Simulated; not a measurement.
H2Si2, SMILES `[Si]=[SiH2]` (charge 0, multiplicity 1).

Cartesian coordinates (Å):
```xyz
4

Si     2.0622     0.0221     0.0095
Si    -0.1362    -0.0468    -0.0007
H     -0.9249    -1.3033    -0.0052
H     -1.0024     1.1576    -0.0037
```
Charge 0, multiplicity 1.

Frozen-core energies in 6-31g from the program at a geometry from B3LYP-D3(BJ)/def2-TZVP; the HF reference has <S^2> = 0.00 and the T1 diagnostic is 0.015.

```
level    energy (Ha)
-------  -----------
HF        -578.83410
MP2       -578.93162
CCSD      -578.96191
CCSD(T)   -578.96499
```

Problem. Estimate the energies of CCSDT, CCSDT(Q) and CCSDTQ, and give each level's difference from CCSDTQ.

Solution. 
```csv
level,energy (Ha),difference from CCSDTQ (mHa)
MP2,-578.93162,34.48
CCSD,-578.96191,4.19
CCSD(T),-578.96499,1.11
CCSDT,-578.96561,0.49
CCSDT(Q),-578.96601,0.08
CCSDTQ,-578.96610,0.00
```
